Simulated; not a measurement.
Rn2.1+, 83.9 electrons, occupied as [Ne] 3s2 3p(1/2: 2, 3/2: 3.9) 3d10 4s2 4p6 4d10 4f14 5s2 5p6 5d10 6s2 6p4 (fractional occupations, a model configuration). Method: Dirac Kohn-Sham, PBEsol, spin-unpolarised, spherical densities, finite nucleus; open shells fill j = l - 1/2 first; Fermi nuclear charge, rms radius 5.6915 fm; computed with a radial shooting solver on a logarithmic mesh with Libxc functionals.

X-ray form factor f0, the Fourier transform of the density (f0(0) = 83.9):

sin(theta)/lambda (1/angstrom),f0 (electrons)
0.05,82.918
0.1,80.240
0.15,76.501
0.2,72.361
0.25,68.264
0.3,64.414
0.4,57.562
0.5,51.670
0.6,46.586
0.8,38.485
1,32.334
1.25,26.287
1.5,21.669
2,16.134

The calculation behind this needed 0.23 s of wall time on one thread (processor not recorded).
